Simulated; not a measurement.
The structure below was handed to an optimiser as a first guess. [Al(Me)(OiPr)]+, ligands placed rigidly round Al1: bent 150, second arrangement.

```xyz
16

Al    -1.5486     0.0846    -1.1519
C     -3.4464     0.0846    -0.6434
H     -3.8112    -0.9495    -0.6331
H     -4.0223     0.6714    -1.3693
H     -3.5531     0.5249     0.3553
O      0.0014     0.0846    -0.7366
C      1.3715     0.0374    -0.2545
C      1.5965    -1.3208     0.3796
C      1.5701     1.1846     0.7159
H      2.0058     0.1627    -1.1362
H      0.9663    -1.4344     1.2604
H      2.6371    -1.4200     0.6780
H      1.3632    -2.1134    -0.3293
H      1.3037     2.1298     0.2462
H      0.9530     1.0422     1.6011
H      2.6129     1.2311     1.0177
```
Charge +1, spin multiplicity 1.

Calculation: B3LYP (VWN5)/def2-TZVP, restricted.

After 10 energy evaluations the energy has fallen by 4.75 kcal/mol and the intended bonds are there, in a shape that is linear. The end point (C1): very flat minimum (lowest mode 9i cm⁻¹; its symmetry is not resolved).

Final distances Al1–C2 1.916 Å, Al1–O6 1.602 Å; angles at Al1 179°.

Bonds are judged by distance (1.2 times the sum of covalent radii, 1.32 for bridging hydrogen, 1.5 where pieces are held stiffly; atoms across a flat four-ring of two O, N, S or halogen bridges, and doubly bridged s-block atoms, are not joined).
